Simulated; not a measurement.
`C[Si](Cl)(Cl)I` + H₂ → `C[SiH](Cl)I` + HCl at 500 K and 1 bar (hydrogenolysis of the Si–Cl bond).

Isolated molecules relaxed with PBE0-D4/def2-TZVP; ΔE leaves out vibrations. CBS: MP2 limit from def2 TZ/QZ plus the TZ coupled-cluster correction, frozen cores. This one scheme is used for every species. def2 core potentials past Kr. For I outer-core shells are correlated without core-valence functions, which leaves a few kJ/mol of doubt a bond.

```
         species  CCSD(T)/CBS energy (Eh)  H − E (kJ/mol)  S (J/(mol·K))
`C[Si](Cl)(Cl)I`              -1546.10079           155.8          440.0
              H₂                 -1.17544            41.0          145.5
   `C[SiH](Cl)I`              -1086.86491           167.1          403.8
             HCl               -460.38127            32.5          201.9
```

H − E and S are ideal-gas, rigid-rotor, harmonic terms from PBE0-D4/def2-TZVP, for one conformer and one mirror image of each species. For small species the MP2-based limit differs from directly extrapolated CCSD(T) by up to some mEh (0.8 for H₂); such offsets cancel only in part. 1 Eh = 2625.50 kJ/mol, R = 8.31446 J/(mol·K).

Task: By hand: ΔE, ΔH, ΔS and ΔG.

Result: ΔE = (-1086.86491) + (-460.38127) − (-1546.10079) − (-1.17544) = 0.03005 Eh = 78.9 kJ/mol. Δ(H − E) = 167.1 + 32.5 − 155.8 − 41.0 = 2.8, so ΔH = 81.7 kJ/mol. ΔS = 403.8 + 201.9 − 440.0 − 145.5 = 20.2 J/(mol·K). ΔG = 81.7 − 500 × (20.2)/1000 = 71.6 kJ/mol.

Task: By hand: the equilibrium constant, and the temperature at which ΔG would vanish if ΔH and ΔS stayed fixed.

Result: log₁₀ K = −ΔG/(RT ln 10) = -7.5. ΔG = 0 at ΔH/ΔS = 4045 K, far beyond where these terms or the molecules hold.

ΔH outweighs TΔS. A doubt of 5 kJ/mol in ΔE shifts log₁₀ K by 0.5 here. Other conformers and mirror images would add mixing entropy, several J/(mol·K) or more a flexible species. These are equilibria of isolated gas molecules and say nothing of rates. Largest T1 diagnostic: 0.009 (customary marks: 0.02 for closed shells, 0.045 for open ones).

Wall-clock times of runs on species here (2 to 8 atoms): PBE0-D4/def2-TZVP relaxation (4 runs), 0.15 to 20 s each; PBE0-D4/def2-TZVP vibrational analysis (4 runs), 0.15 to 96 s each. They ran on 2 to 4 threads of Arm Neoverse V2 or Intel Xeon Platinum 8581C (where recorded). Some hosts were shared, so the times are rough. The program was a development build.
